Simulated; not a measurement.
`CCC[SiH2]S` and `CCCC=O` differ in one atom or group.

PBE0-D4/def2-TZVP geometries, multiplicity 1. Each molecule was computed in one conformer, which needn't be the lowest.

```tsv
property	`CCC[SiH2]S`
HOMO–LUMO gap (B3LYP/def2-TZVPP) / eV	7.14
HOMO energy (B3LYP/def2-TZVPP) / eV	-7.03
size of the dipole moment (B3LYP/def2-TZVPP) / D	1.74
LUMO energy (B3LYP/def2-TZVPP) / eV	0.11
HOMO–LUMO gap (ωB97M-V/def2-TZVPP) / eV	11.53
HOMO energy (ωB97M-V/def2-TZVPP) / eV	-9.47
```

Give the same properties after the change, and the shifts. (Best estimate.)

The program gave:
| property | `CCCC=O` | shift |
| --- | --- | --- |
| HOMO–LUMO gap (B3LYP/def2-TZVPP) / eV | 6.29 | -0.85 |
| HOMO energy (B3LYP/def2-TZVPP) / eV | -7.18 | -0.15 |
| size of the dipole moment (B3LYP/def2-TZVPP) / D | 2.61 | 0.87 |
| LUMO energy (B3LYP/def2-TZVPP) / eV | -0.89 | -1.00 |
| HOMO–LUMO gap (ωB97M-V/def2-TZVPP) / eV | 11.53 | 0.00 |
| HOMO energy (ωB97M-V/def2-TZVPP) / eV | -9.80 | -0.33 |

With PBE0 the HOMO falls by 0.11 eV and the LUMO falls by 0.98 eV, so the gap narrows by about 0.87 eV. PBE moves the HOMO by 0.25 eV and ωB97M-V by -0.33 eV. Dipoles are sizes alone; their direction can turn.

B3LYP here is the variant with VWN-RPA as its local correlation; programs differ in this.

Positive LUMOs are unbound, so they and the gaps depend on the basis.

Wall-clock times of runs on species here (13 to 15 atoms): PBE0-D4/def2-TZVPP single point (2 runs), 2 to 2.1 s each on 2 to 4 threads, plus one NVIDIA H100 GPU for one of the runs; PBE0-D4/def2-TZVP relaxation (2 runs), 12 to 22 s each on 2 to 4 threads, plus one NVIDIA H100 GPU for one of the runs. They ran on AMD EPYC 7R13 or Intel Xeon at 2.8 GHz. The hosts and some GPUs were shared with other jobs. The program was a development build.
